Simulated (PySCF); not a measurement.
C4H9NO2.
Z-matrix (Å and degrees, PBE0-D3(BJ)/def2-SVP geometry), rows numbered from 1:
```
C 
C   1  1.5245
C   2  1.5243  1  111.48
C   2  1.5164  1  112.02  3  -126.38
N   2  1.5366  1  106.00  3   115.01
O   5  1.2071  2  118.43  1   120.01
O   5  1.2093  2  116.40  1   -60.03
H   1  1.0995  2  109.34  3    62.13
H   1  1.1003  2  111.01  3  -178.59
H   1  1.0980  2  110.58  3   -57.74
H   3  1.0979  2  110.64  1    57.18
H   3  1.1003  2  111.02  1   178.08
H   3  1.0996  2  109.29  1   -62.70
H   4  1.1000  2  108.74  1    62.14
H   4  1.0979  2  111.41  1   -57.53
H   4  1.0982  2  111.41  1  -178.24
```

Computed with PySCF at B3LYP/def2-SVPD, non-relativistic, on one gas-phase PBE0-D3(BJ)/def2-SVP geometry that isn't relaxed in the solvent. The solvent is an IEF-PCM continuum (Bondi radii, 1.10 Å for H, scaled by 1.2), and excitations are vertical TDDFT with non-equilibrium linear response and a frozen core. Only the electrostatic response of the medium enters.

Gas-phase singlets (H = HOMO, L = LUMO):

| state | E (eV) | λ (nm) | f | leading configurations |
| --- | --- | --- | --- | --- |
| S1 | 4.313 | 287 | 0.000 | H→L 99% |
| S2 | 4.585 | 270 | 0.000 | H-1→L 99% |
| S3 | 6.880 | 180 | 0.012 | H-3→L 84%, H-2→L 10% |
| S4 | 6.892 | 180 | 0.041 | H-4→L 45%, H-2→L 37%, H-3→L 15% |
| S5 | 7.149 | 173 | 0.095 | H-4→L 48%, H-2→L 45% |

Question: What are the lowest 5 singlets in benzene (ε = 2.271)?

Answer: 
```tsv
state	E (eV)	λ (nm)	f	leading configurations	change by rank (eV)
S1	4.340	286	0.000	H→L 99%	+0.027
S2	4.583	271	0.000	H-1→L 99%	-0.002
S3	6.622	187	0.004	H-3→L 99%	-0.258
S4	6.659	186	0.046	H-4→L 70%, H-2→L 28%	-0.233
S5	6.974	178	0.149	H-2→L 63%, H-4→L 30%	-0.175
```

Question: Give the list for acetone (ε = 20.49), n² = 1.85.

Answer: 
| state | E (eV) | λ (nm) | f | leading configurations | change by rank (eV) |
| --- | --- | --- | --- | --- | --- |
| S1 | 4.377 | 283 | 0.000 | H→L 97% | +0.064 |
| S2 | 4.594 | 270 | 0.000 | H-1→L 97% | +0.009 |
| S3 | 6.352 | 195 | 0.003 | H-3→L 99% | -0.528 |
| S4 | 6.412 | 193 | 0.033 | H-4→L 81%, H-2→L 18% | -0.480 |
| S5 | 6.935 | 179 | 0.095 | H-2→L 53%, H-5→L 24%, H-4→L 15% | -0.214 |

Question: The ground-state energy changes by -0.247 eV from gas to acetone. By how much does the total energy of gas-phase S1 change?

Answer: E(S1) = E(S0) + excitation energy, so it changes by -0.247 + 0.064 = -0.183 eV: it is lowered less than the ground state, which is what a blue shift means. This is the vertical state, with the slow part of the continuum still set for S0.

Question: How do the frontier levels move from gas to acetone?

Answer: 
| orbital | gas (eV) | solvent (eV) | change (eV) |
| --- | --- | --- | --- |
| LUMO+2 | 1.17 | 1.37 | +0.20 |
| LUMO+1 | 0.16 | 0.54 | +0.38 |
| LUMO | -2.06 | -2.23 | -0.17 |
| HOMO | -8.33 | -8.55 | -0.22 |
| HOMO-1 | -8.49 | -8.65 | -0.16 |
| HOMO-2 | -8.92 | -9.15 | -0.23 |
| HOMO-3 | -10.04 | -9.69 | +0.35 |

The HOMO–LUMO gap goes from 6.28 to 6.32 eV. Rows go by rank; for LUMO+2 the atom shares or the degeneracy differ between the runs, so the row needn't follow one orbital.

Cost: 3 timed runs behind this (TDDFT B3LYP/def2-SVPD; inputs of 16 atoms) took 27 to 32 s of wall time each, on one thread of Intel Xeon Platinum 8559C. The hosts were shared, so the times are rough.
